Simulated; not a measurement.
The numbers below are computed, except where a source is named.
Species: U II. Configuration: [Rn] 5f3 7s2.

Code: a radial shooting solver on a logarithmic mesh with Libxc functionals. Model: Dirac Kohn-Sham, LDA (Slater exchange, VWN5 correlation), spin-unpolarised, spherical densities, point nucleus; open shells fill j = l - 1/2 first.

Energy parts (hartree):
part                       energy
total                 -28068.6531
kinetic                34438.2053
electron-nucleus      -72491.5376
Hartree                10448.9642
exchange-correlation    -464.2850

Orbitals (lengths in bohr, moments of r in powers of bohr; r(max) is where P^2 peaks):
orbital,occ.,eigenvalue (hartree),r(max),<r^2>
1s1/2,2,-4253.979,0.008117,0.0002616
2s1/2,2,-794.7053,0.04855,0.003856
2p1/2,2,-766.3291,0.03464,0.002658
2p3/2,4,-625.7308,0.04359,0.003823
3s1/2,2,-200.7697,0.1370,0.02496
3p1/2,2,-187.8833,0.1269,0.02242
3p3/2,4,-155.4916,0.1446,0.02855
3d3/2,4,-135.0860,0.1112,0.02142
3d5/2,6,-128.5132,0.1159,0.02305
4s1/2,2,-51.30832,0.3050,0.1158
4p1/2,2,-45.51154,0.3009,0.1156
4p3/2,4,-37.05731,0.3356,0.1433
4d3/2,4,-27.82488,0.3233,0.1427
4d5/2,6,-26.27075,0.3332,0.1515
4f5/2,6,-14.12655,0.2831,0.1453
4f7/2,8,-13.72167,0.2875,0.1497
5s1/2,2,-11.61052,0.6337,0.4981
5p1/2,2,-9.35846,0.6522,0.5418
5p3/2,4,-7.34738,0.7247,0.6732
5d3/2,4,-4.05901,0.7842,0.8575
5d5/2,6,-3.76170,0.8083,0.9147
5f5/2,3,-0.40493,1.056,2.606
5f7/2,0,-0.37395,1.077,2.784
6s1/2,2,-2.02586,1.350,2.419
6p1/2,2,-1.37404,1.473,3.039
6p3/2,4,-1.04205,1.669,3.976
6d3/2,0,-0.34014,2.275,9.134
6d5/2,0,-0.31711,2.378,9.998
6f5/2,0,-0.04406,7.837,119.7
6f7/2,0,-0.04372,7.938,122.5
7s1/2,2,-0.37183,3.286,15.06
7p1/2,0,-0.24505,3.933,21.90
7p3/2,0,-0.20562,4.454,27.53

The highest occupied level is 7s1/2 at -10.118 eV. The configuration is held as typed, so some empty levels lie below it. Summed over all electrons, <r^2> = 83.49 bohr^2, which gives a Langevin (diamagnetic) susceptibility term of -66.1 x 10^-6 cm^3/mol.

Cost: the run behind this took 0.32 s of wall time on one thread (processor not recorded).
